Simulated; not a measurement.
The multiplicity was assumed; other spin states weren't computed. def2 core potentials replace the inner electrons of Zr.

Species: Zr5TiO4(OH)4(HCO2)12 (charge 0, multiplicity 1).

Computed with PBE-D3(BJ)/def2-SVP. No frequencies were computed at this level.

Input:
```yaml
crystal:
  periodic: [false, false, false]
  atoms:
    - { symbol: Ti, position_ang: [2.278, -0.0016, -0.0001] }
    - { symbol: Zr, position_ang: [0.0248, 2.4658, 0.0499] }
    - { symbol: Zr, position_ang: [0.0223, 0.0519, 2.4649] }
    - { symbol: Zr, position_ang: [-2.3979, 0.0008, -0.0001] }
    - { symbol: Zr, position_ang: [0.0205, -2.4659, -0.0493] }
    - { symbol: Zr, position_ang: [0.023, -0.0519, -2.4664] }
    - { symbol: O, position_ang: [1.4267, 1.6363, 1.6354] }
    - { symbol: H, position_ang: [2.0742, 2.1521, 2.1504] }
    - { symbol: O, position_ang: [1.1234, 0.9454, -0.947] }
    - { symbol: O, position_ang: [1.1224, -0.9479, 0.947] }
    - { symbol: O, position_ang: [1.4239, -1.637, -1.6358] }
    - { symbol: H, position_ang: [2.0708, -2.1532, -2.1512] }
    - { symbol: O, position_ang: [-1.0197, 1.0348, 1.0325] }
    - { symbol: O, position_ang: [-1.4415, 1.5395, -1.5393] }
    - { symbol: H, position_ang: [-1.9959, 2.107, -2.1073] }
    - { symbol: O, position_ang: [-1.4425, -1.5394, 1.5412] }
    - { symbol: H, position_ang: [-1.9985, -2.1059, 2.1085] }
    - { symbol: O, position_ang: [-1.0197, -1.0324, -1.0331] }
    - { symbol: O, position_ang: [3.4352, 1.9196, -0.0694] }
    - { symbol: O, position_ang: [1.9487, 3.6085, -0.0373] }
    - { symbol: C, position_ang: [3.0907, 3.1098, -0.2088] }
    - { symbol: H, position_ang: [3.8948, 3.8253, -0.5036] }
    - { symbol: O, position_ang: [3.4362, -0.0679, 1.9159] }
    - { symbol: O, position_ang: [1.9499, -0.0372, 3.6049] }
    - { symbol: C, position_ang: [3.0922, -0.2065, 3.1064] }
    - { symbol: H, position_ang: [3.8973, -0.4984, 3.8219] }
    - { symbol: O, position_ang: [3.4328, -1.9233, 0.0686] }
    - { symbol: O, position_ang: [1.9438, -3.61, 0.0394] }
    - { symbol: C, position_ang: [3.087, -3.1132, 0.2078] }
    - { symbol: H, position_ang: [3.8909, -3.83, 0.5] }
    - { symbol: O, position_ang: [3.4364, 0.0645, -1.916] }
    - { symbol: O, position_ang: [1.951, 0.0361, -3.6059] }
    - { symbol: C, position_ang: [3.0929, 0.2051, -3.1065] }
    - { symbol: H, position_ang: [3.8983, 0.4981, -3.8213] }
    - { symbol: O, position_ang: [-0.2284, 3.6183, 2.0262] }
    - { symbol: O, position_ang: [-0.2271, 2.0249, 3.6196] }
    - { symbol: C, position_ang: [-0.3942, 3.1924, 3.1937] }
    - { symbol: H, position_ang: [-0.7191, 3.9475, 3.9491] }
    - { symbol: O, position_ang: [-1.9465, 3.592, 0.0646] }
    - { symbol: O, position_ang: [-3.5211, 1.9862, 0.095] }
    - { symbol: C, position_ang: [-3.1107, 3.1615, 0.242] }
    - { symbol: H, position_ang: [-3.8742, 3.9165, 0.5446] }
    - { symbol: O, position_ang: [0.2263, 3.5401, -1.9569] }
    - { symbol: O, position_ang: [0.2249, 1.9505, -3.5451] }
    - { symbol: C, position_ang: [0.4142, 3.1148, -3.1209] }
    - { symbol: H, position_ang: [0.7694, 3.8618, -3.8691] }
    - { symbol: O, position_ang: [-1.9516, 0.0693, 3.5892] }
    - { symbol: O, position_ang: [-3.5245, 0.0981, 1.9817] }
    - { symbol: C, position_ang: [-3.1153, 0.2457, 3.1574] }
    - { symbol: H, position_ang: [-3.8797, 0.5493, 3.9111] }
    - { symbol: O, position_ang: [0.2206, -1.9512, 3.5442] }
    - { symbol: O, position_ang: [0.2228, -3.5413, 1.9566] }
    - { symbol: C, position_ang: [0.4092, -3.1159, 3.1209] }
    - { symbol: H, position_ang: [0.7635, -3.863, 3.8695] }
    - { symbol: O, position_ang: [-3.5243, -1.9823, -0.0949] }
    - { symbol: O, position_ang: [-1.952, -3.5904, -0.0643] }
    - { symbol: C, position_ang: [-3.1156, -3.1583, -0.2409] }
    - { symbol: H, position_ang: [-3.8802, -3.9121, -0.5441] }
    - { symbol: O, position_ang: [-3.5243, -0.0931, -1.9825] }
    - { symbol: O, position_ang: [-1.9511, -0.0685, -3.5898] }
    - { symbol: C, position_ang: [-3.1153, -0.2419, -3.1582] }
    - { symbol: H, position_ang: [-3.88, -0.5448, -3.9118] }
    - { symbol: O, position_ang: [-0.2327, -3.6185, -2.0248] }
    - { symbol: O, position_ang: [-0.2303, -2.026, -3.6192] }
    - { symbol: C, position_ang: [-0.4001, -3.1928, -3.1923] }
    - { symbol: H, position_ang: [-0.7251, -3.948, -3.9471] }
basis:
  gaussian: { orbitals: def2-svp }
hamiltonian:
  xc: pbe
  dispersion: d3bj
relax:
  max_steps: 150
  f_tol: 0.02
scf:
  lower_state_search: light
```

Output:

```
[...]
these checks for a lower state are left out or cut short: starts, cluster_reference, orbital_swaps, neighbouring_geometries, increment
9170 factors; their error is unknown
mean field -107635.64685203 eV, -3955.5370637504 hartree, gradient 2.5e-5 eV, S^2 0.000000; 0 other end points of the search recorded, 0 dependent functions left out
reference -107635.64700925 eV, -3955.5370695281 hartree; 213, 213 occupied and 669, 669 virtual orbitals, 9170 factors
relax step   3: F+E_penalty+E_count = -107639.82223510 eV  Δ(F+E_penalty+E_count) = +2.898e-1 eV  max|allowed force component| = 1.755e0 eV/Å  Δτ_max = 0.1947 Å  (43 SCF iters, rejected (line search))
these checks for a lower state are left out or cut short: starts, cluster_reference, orbital_swaps, neighbouring_geometries, increment
9170 factors; their error is unknown
mean field -107636.37084689 eV, -3955.5636700706 hartree, gradient 1.2e-5 eV, S^2 0.000000; 0 other end points of the search recorded, 0 dependent functions left out
reference -107636.37100381 eV, -3955.5636758375 hartree; 213, 213 occupied and 669, 669 virtual orbitals, 9170 factors
relax step   4: F+E_penalty+E_count = -107640.54423776 eV  Δ(F+E_penalty+E_count) = -4.322e-1 eV  max|allowed force component| = 5.989e-1 eV/Å  Δτ_max = 0.0966 Å  (39 SCF iters, accepted)
these checks for a lower state are left out or cut short: starts, cluster_reference, orbital_swaps, neighbouring_geometries, increment
9170 factors; their error is unknown
mean field -107636.61478761 eV, -3955.5726347269 hartree, gradient 2.5e-5 eV, S^2 0.000000; 0 other end points of the search recorded, 0 dependent functions left out
reference -107636.61494516 eV, -3955.5726405167 hartree; 213, 213 occupied and 669, 669 virtual orbitals, 9170 factors
relax step   5: F+E_penalty+E_count = -107640.79506169 eV  Δ(F+E_penalty+E_count) = -2.508e-1 eV  max|allowed force component| = 4.490e-1 eV/Å  Δτ_max = 0.0977 Å  (38 SCF iters, accepted)
these checks for a lower state are left out or cut short: starts, cluster_reference, orbital_swaps, neighbouring_geometries, increment
9170 factors; their error is unknown
mean field evaluation 64: about -107637.0873 eV, gradient 3.6e-1 eV
mean field -107636.76866755 eV, -3955.5782897102 hartree, gradient 1.3e-5 eV, S^2 0.000000; 0 other end points of the search recorded, 0 dependent functions left out
reference -107636.76882587 eV, -3955.5782955283 hartree; 213, 213 occupied and 669, 669 virtual orbitals, 9170 factors
relax step   6: F+E_penalty+E_count = -107640.94547452 eV  Δ(F+E_penalty+E_count) = -1.504e-1 eV  max|allowed force component| = 1.964e-1 eV/Å  Δτ_max = 0.1187 Å  (38 SCF iters, accepted)
these checks for a lower state are left out or cut short: starts, cluster_reference, orbital_swaps, neighbouring_geometries, increment
9170 factors; their error is unknown
mean field -107636.78230809 eV, -3955.5787909910 hartree, gradient 1.6e-5 eV, S^2 0.000000; 0 other end points of the search recorded, 0 dependent functions left out
reference -107636.78246737 eV, -3955.5787968442 hartree; 213, 213 occupied and 669, 669 virtual orbitals, 9170 factors
relax step   7: F+E_penalty+E_count = -107640.96738761 eV  Δ(F+E_penalty+E_count) = -2.191e-2 eV  max|allowed force component| = 5.614e-1 eV/Å  Δτ_max = 0.1270 Å  (38 SCF iters, accepted)
these checks for a lower state are left out or cut short: starts, cluster_reference, orbital_swaps, neighbouring_geometries, increment
9170 factors; their error is unknown
mean field -107636.81372363 eV, -3955.5799454905 hartree, gradient 1.4e-5 eV, S^2 0.000000; 0 other end points of the search recorded, 0 dependent functions left out
reference -107636.81388326 eV, -3955.5799513568 hartree; 213, 213 occupied and 669, 669 virtual orbitals, 9170 factors
relax step   8: F+E_penalty+E_count = -107640.99037006 eV  Δ(F+E_penalty+E_count) = -2.298e-2 eV  max|allowed force component| = 3.494e-1 eV/Å  Δτ_max = 0.0974 Å  (38 SCF iters, accepted)
these checks for a lower state are left out or cut short: starts, cluster_reference, orbital_swaps, neighbouring_geometries, increment
9170 factors; their error is unknown
mean field -107636.83953320 eV, -3955.5808939749 hartree, gradient 2.6e-5 eV, S^2 0.000000; 0 other end points of the search recorded, 0 dependent functions left out
reference -107636.83969278 eV, -3955.5808998392 hartree; 213, 213 occupied and 669, 669 virtual orbitals, 9170 factors
relax step   9: F+E_penalty+E_count = -107641.01905376 eV  Δ(F+E_penalty+E_count) = -2.868e-2 eV  max|allowed force component| = 5.246e-2 eV/Å  Δτ_max = 0.0737 Å  (38 SCF iters, accepted)
these checks for a lower state are left out or cut short: starts, cluster_reference, orbital_swaps, neighbouring_geometries, increment
9170 factors; their error is unknown
mean field evaluation 96: about -107636.8398 eV, gradient 2.3e-5 eV
mean field -107636.83983773 eV, -3955.5809051661 hartree, gradient 2.3e-5 eV, S^2 0.000000; 0 other end points of the search recorded, 0 dependent functions left out
reference -107636.83999727 eV, -3955.5809110290 hartree; 213, 213 occupied and 669, 669 virtual orbitals, 9170 factors
relax step  10: F+E_penalty+E_count = -107641.02043449 eV  Δ(F+E_penalty+E_count) = -1.381e-3 eV  max|allowed force component| = 4.124e-2 eV/Å  Δτ_max = 0.0158 Å  (38 SCF iters, accepted)
these checks for a lower state are left out or cut short: starts, cluster_reference, orbital_swaps, neighbouring_geometries, increment
9170 factors; their error is unknown
mean field -107636.84023766 eV, -3955.5809198631 hartree, gradient 2.1e-5 eV, S^2 0.000000; 0 other end points of the search recorded, 0 dependent functions left out
reference -107636.84039719 eV, -3955.5809257260 hartree; 213, 213 occupied and 669, 669 virtual orbitals, 9170 factors
relax step  11: F+E_penalty+E_count = -107641.02062483 eV  Δ(F+E_penalty+E_count) = -1.903e-4 eV  max|allowed force component| = 4.862e-2 eV/Å  Δτ_max = 0.0138 Å  (39 SCF iters, accepted)
these checks for a lower state are left out or cut short: starts, cluster_reference, orbital_swaps, neighbouring_geometries, increment
9170 factors; their error is unknown
mean field -107636.83991250 eV, -3955.5809079138 hartree, gradient 6.4e-6 eV, S^2 0.000000; 0 other end points of the search recorded, 0 dependent functions left out
reference -107636.84007203 eV, -3955.5809137763 hartree; 213, 213 occupied and 669, 669 virtual orbitals, 9170 factors
relax step  12: F+E_penalty+E_count = -107641.02084077 eV  Δ(F+E_penalty+E_count) = -2.159e-4 eV  max|allowed force component| = 1.255e-2 eV/Å  Δτ_max = 0.0067 Å  (33 SCF iters, accepted)
9170 factors; their error is unknown
mean field -107636.83991250 eV, -3955.5809079138 hartree, gradient 6.4e-6 eV, S^2 0.000000; 1 other end points of the search recorded, 0 dependent functions left out
reference -107636.84007203 eV, -3955.5809137763 hartree; 213, 213 occupied and 669, 669 virtual orbitals, 9170 factors
Total energy: -107641.02100029 eV, -3955.7345600562 hartree
Atom 0 at     2.336422    -0.001419    -0.000059 Å, force     0.005897    -0.000123    -0.000214 eV/Å
Atom 1 at     0.002038     2.516472     0.010213 Å, force    -0.004362     0.000596    -0.000461 eV/Å
Atom 2 at     0.000617     0.012261     2.516449 Å, force    -0.004269    -0.000686     0.000670 eV/Å
Atom 3 at    -2.508414     0.001485     0.000010 Å, force    -0.002249    -0.000321    -0.000204 eV/Å
Atom 4 at    -0.000889    -2.516480    -0.010190 Å, force    -0.004130    -0.001062    -0.001006 eV/Å
Atom 5 at     0.000551    -0.012241    -2.516458 Å, force    -0.003911    -0.000919    -0.001127 eV/Å
Atom 6 at     1.378969     1.393117     1.392777 Å, force    -0.004386    -0.001570    -0.001370 eV/Å
Atom 7 at     2.036966     1.900152     1.899805 Å, force     0.000593     0.001962     0.001984 eV/Å
Atom 8 at     1.046540     0.999180    -1.000672 Å, force     0.001149    -0.000798     0.001437 eV/Å
Atom 9 at     1.045406    -1.000491     1.000592 Å, force     0.001200     0.001513    -0.000776 eV/Å
Atom 10 at     1.377366    -1.394857    -1.392934 Å, force    -0.004646     0.002086     0.002233 eV/Å
Atom 11 at     2.034832    -1.902640    -1.899925 Å, force     0.000004    -0.001671    -0.001691 eV/Å
Atom 12 at    -1.047808     1.046394     1.044940 Å, force     0.003907     0.000695     0.000539 eV/Å
Atom 13 at    -1.392176     1.407989    -1.408332 Å, force     0.001555    -0.000579     0.001118 eV/Å
Atom 14 at    -1.947586     1.973349    -1.973812 Å, force     0.001254    -0.000435     0.000503 eV/Å
Atom 15 at    -1.393756    -1.406380     1.408324 Å, force     0.001494     0.001160    -0.000560 eV/Å
Atom 16 at    -1.949860    -1.971056     1.973806 Å, force     0.001237     0.000480    -0.000405 eV/Å
Atom 17 at    -1.049045    -1.045154    -1.044921 Å, force     0.004152    -0.000598    -0.000528 eV/Å
Atom 18 at     3.498313     1.817724    -0.045600 Å, force    -0.001187     0.000345     0.003618 eV/Å
Atom 19 at     1.976509     3.514401    -0.084718 Å, force     0.002375     0.000269     0.002803 eV/Å
Atom 20 at     3.152555     3.028196    -0.130959 Å, force    -0.000683    -0.001161    -0.012549 eV/Å
Atom 21 at     3.983763     3.770170    -0.249827 Å, force     0.000626    -0.000123     0.003963 eV/Å
Atom 22 at     3.497279    -0.046197     1.819630 Å, force    -0.001311     0.003017     0.000409 eV/Å
Atom 23 at     1.974562    -0.083062     3.515537 Å, force     0.002104     0.002178     0.000142 eV/Å
Atom 24 at     3.150819    -0.130493     3.029987 Å, force    -0.000406    -0.010341    -0.001136 eV/Å
Atom 25 at     3.981598    -0.249108     3.772478 Å, force     0.000520     0.003246    -0.000074 eV/Å
Atom 26 at     3.496224    -1.821870     0.045439 Å, force    -0.001576    -0.000144    -0.002688 eV/Å
Atom 27 at     1.972440    -3.516793     0.084629 Å, force     0.002121     0.000187    -0.001966 eV/Å
Atom 28 at     3.149025    -3.031922     0.130962 Å, force    -0.000092     0.000488     0.010243 eV/Å
Atom 29 at     3.979400    -3.774856     0.249694 Å, force     0.000498     0.000151    -0.003258 eV/Å
Atom 30 at     3.497284     0.041964    -1.819717 Å, force    -0.001605    -0.002117    -0.000431 eV/Å
Atom 31 at     1.974608     0.080688    -3.515641 Å, force     0.001815    -0.001418     0.000058 eV/Å
Atom 32 at     3.150894     0.126795    -3.030065 Å, force     0.000398     0.008476     0.000776 eV/Å
Atom 33 at     3.981846     0.244293    -3.772548 Å, force     0.000377    -0.002657     0.000110 eV/Å
Atom 34 at    -0.055129     3.580335     1.969541 Å, force     0.000305     0.001421     0.001033 eV/Å
Atom 35 at    -0.055973     1.972426     3.578730 Å, force     0.000257     0.001216     0.001400 eV/Å
Atom 36 at    -0.095894     3.171884     3.169297 Å, force     0.000353    -0.000445    -0.000260 eV/Å
Atom 37 at    -0.168360     3.962262     3.959015 Å, force    -0.000165    -0.000057    -0.000072 eV/Å
Atom 38 at    -1.964652     3.580475     0.066804 Å, force    -0.000455    -0.000049     0.000127 eV/Å
Atom 39 at    -3.571376     1.970377     0.059355 Å, force    -0.000245    -0.001293    -0.000885 eV/Å
Atom 40 at    -3.163252     3.169236     0.119742 Å, force     0.001324     0.001787     0.001501 eV/Å
Atom 41 at    -3.952832     3.956813     0.221224 Å, force     0.000278    -0.000140    -0.000399 eV/Å
Atom 42 at     0.079928     3.568399    -1.963766 Å, force     0.002559    -0.000372    -0.000050 eV/Å
Atom 43 at     0.079071     1.960756    -3.570034 Å, force     0.002421     0.000546     0.000312 eV/Å
Atom 44 at     0.132257     3.160162    -3.162845 Å, force    -0.008425     0.000403    -0.000699 eV/Å
Atom 45 at     0.224379     3.948849    -3.952268 Å, force     0.002167    -0.000246     0.000294 eV/Å
Atom 46 at    -1.966668     0.070885     3.579258 Å, force    -0.000431     0.000167    -0.000017 eV/Å
Atom 47 at    -3.572459     0.063009     1.968239 Å, force    -0.000267    -0.000856    -0.001345 eV/Å
Atom 48 at    -3.164998     0.124178     3.167283 Å, force     0.001374     0.001343     0.001782 eV/Å
Atom 49 at    -3.954977     0.226770     3.954314 Å, force     0.000273    -0.000352    -0.000116 eV/Å
Atom 50 at     0.076767    -1.960868     3.570061 Å, force     0.002384    -0.000054    -0.000342 eV/Å
Atom 51 at     0.075890    -3.568462     1.963747 Å, force     0.002281     0.000246     0.000471 eV/Å
Atom 52 at     0.128602    -3.160318     3.162846 Å, force    -0.008002    -0.000622     0.000342 eV/Å
Atom 53 at     0.219837    -3.949138     3.952238 Å, force     0.002016     0.000255    -0.000215 eV/Å
Atom 54 at    -3.573632    -1.966144    -0.059270 Å, force    -0.000493     0.001180     0.000977 eV/Å
Atom 55 at    -1.968836    -3.578144    -0.066714 Å, force    -0.000433    -0.000276    -0.000087 eV/Å
Atom 56 at    -3.166949    -3.165499    -0.119569 Å, force     0.001265    -0.001514    -0.001525 eV/Å
Atom 57 at    -3.957482    -3.952138    -0.220863 Å, force     0.000244     0.000055     0.000300 eV/Å
Atom 58 at    -3.572546    -0.058827    -1.968183 Å, force    -0.000444     0.000952     0.001193 eV/Å
Atom 59 at    -1.966801    -0.068515    -3.579231 Å, force    -0.000445    -0.000086    -0.000265 eV/Å
Atom 60 at    -3.165185    -0.120347    -3.167247 Å, force     0.001181    -0.001482    -0.001543 eV/Å
Atom 61 at    -3.955311    -0.221836    -3.954270 Å, force     0.000239     0.000286     0.000058 eV/Å
Atom 62 at    -0.059383    -3.580275    -1.969525 Å, force     0.000129    -0.001429    -0.001163 eV/Å
Atom 63 at    -0.058391    -1.972371    -3.578733 Å, force     0.000134    -0.001176    -0.001445 eV/Å
Atom 64 at    -0.099748    -3.171773    -3.169281 Å, force     0.000180     0.000281     0.000306 eV/Å
Atom 65 at    -0.173285    -3.962074    -3.958986 Å, force    -0.000022     0.000190     0.000169 eV/Å
Dipole moment:    -0.109130     0.000287     0.000198 e Å
```

Cost: roughly 50 core-minutes.
